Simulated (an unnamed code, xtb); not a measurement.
## Isomers of C4H4BFO in order of energy

10 gas-phase structures of C4H4BFO, from a drawn sample of its isomers (lower ones may exist). Each was relaxed with GFN2-xTB:

A. `OC1=CBC=C1F`, a singlet
B. `OC1=CC=CB1F`, a singlet
C. `OC1=CBC(F)=C1`, a singlet
D. `OC1=CB(F)C=C1`, a singlet
E. `OB1C=CC(F)=C1`, a singlet
F. `OC1=CC=C(F)B1`, a singlet
G. `OB1C=CC=C1F`, a singlet
H. `OC1=C(F)BC=C1`, a singlet
I. `OC1=C(F)C=CB1`, a singlet
J. `OC1=CC(F)=CB1`, a singlet

Task: Which do you expect lowest at r2SCAN-D4/def2-SVP//GFN2-xTB, and how would the others follow?

Result: Calculated order at r2SCAN-D4/def2-SVP//GFN2-xTB: D (0.0), E (6.6), B (6.7), G (12.8), A (48.2), C (49.8), J (51.5), H (61.3), I (62.3), F (64.4) kcal/mol. Less than 1 kcal/mol parts E and B; H and I, so the order within those pairs means little.

Energies above the lowest of each column, in kcal/mol; the last columns are at r2SCAN-D4/def2-SVP geometries and were run for some of them only (a dash: not run or not comparable):

| structure | GFN2-xTB | HF/STO-3G | r2SCAN-D4/def2-SVP//GFN2-xTB | r2SCAN-D4/def2-SVP | CCSD(T)/def2-SVP + ΔMP2/def2-TZVPP |
| --- | --- | --- | --- | --- | --- |
| D | 0.0 | 0.0 | 0.0 | 0.0 | 0.0 |
| E | 3.6 | 0.9 | 6.6 | 6.0 | 5.4 |
| B | 4.2 | 4.8 | 6.7 | 6.5 | 6.9 |
| G | 4.9 | 4.1 | 12.8 | 12.2 | 11.1 |
| A | 29.9 | 41.9 | 48.2 | – | – |
| C | 28.7 | 42.5 | 49.8 | – | – |
| J | 32.1 | 45.4 | 51.5 | – | – |
| H | 34.9 | 51.4 | 61.3 | – | – |
| I | 37.5 | 51.1 | 62.3 | – | – |
| F | 35.0 | 52.2 | 64.4 | – | – |

Every level run on D puts it lowest or level with the lowest. Flexible structures stand in one conformer each, not always the lowest. Frequencies (GFN2-xTB) were run for B, D, E, G alone. ΔMP2 is the change of the MP2 energy from the smaller to the larger basis.

Over these structures GFN2-xTB departs from r2SCAN-D4/def2-SVP//GFN2-xTB by 9.6 kcal/mol on average once a common shift is removed. The r2SCAN-D4/def2-SVP//GFN2-xTB energy: about 4.8 s on a shared host (unnamed code, xtb 6.7.1).

Hardware for the timed runs behind this: 2 threads of AMD EPYC (Zen 3). The machines were shared, and the unnamed code was a development build.
